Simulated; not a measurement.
Species: Cf V. Configuration: [Rn] 5f8 (the NIST ground configuration). All-electron calculation, Dirac Kohn-Sham, Slater X-alpha with alpha = 0.767, spin-unpolarised, spherical densities, finite nucleus; open shells fill j = l - 1/2 first; Fermi nuclear charge, rms radius 5.84 fm (estimated from 0.836 A^(1/3) + 0.57 fm). Program: a radial shooting solver on a logarithmic mesh with Libxc functionals.

Normalised radial functions P(r) = r R(r) (large component), r in bohr:

r           5d3/2    6p3/2    5f7/2
0.000915   0.0001   0.0014   0.0000
0.001421   0.0002   0.0031   0.0000
0.002206   0.0006   0.0068   0.0000
0.003398   0.0016   0.0143   0.0000
0.005276   0.0044   0.0296   0.0000
0.008192   0.0122   0.0578   0.0001
0.01272    0.0333   0.1032   0.0004
0.01959    0.0854   0.1571   0.0020
0.03042    0.2016   0.1805   0.0091
0.04723    0.3954   0.0907   0.0357
0.07334    0.5500  -0.1342   0.1176
0.113      0.3269  -0.2392   0.2949
0.1754    -0.4214   0.0937   0.5132
0.2724    -0.7230   0.3293   0.4511
0.4229     0.3720  -0.2493  -0.1654
0.6514     1.3416  -0.4101  -0.8827
1.011      0.8741   0.5301  -0.9955
1.57       0.1947   0.9286  -0.5893
2.438      0.0126   0.4281  -0.1940
3.756      0.0002   0.0614  -0.0289

5d3/2: eigenvalue -182.27 eV, 2 radial nodes at r = 0.140, 0.378 bohr, <r> = 0.752 bohr, 90 % of the charge inside 1.09 bohr. 6p3/2: eigenvalue -62.467 eV, 4 radial nodes at r = 0.0575, 0.161, 0.364, 0.809 bohr, <r> = 1.60 bohr, 90 % of the charge inside 2.29 bohr. 5f7/2: eigenvalue -48.862 eV, 1 radial node at r = 0.386 bohr, <r> = 1.08 bohr, 90 % of the charge inside 1.70 bohr.

The calculation behind this needed 0.2 s of wall time on one thread (processor not recorded).
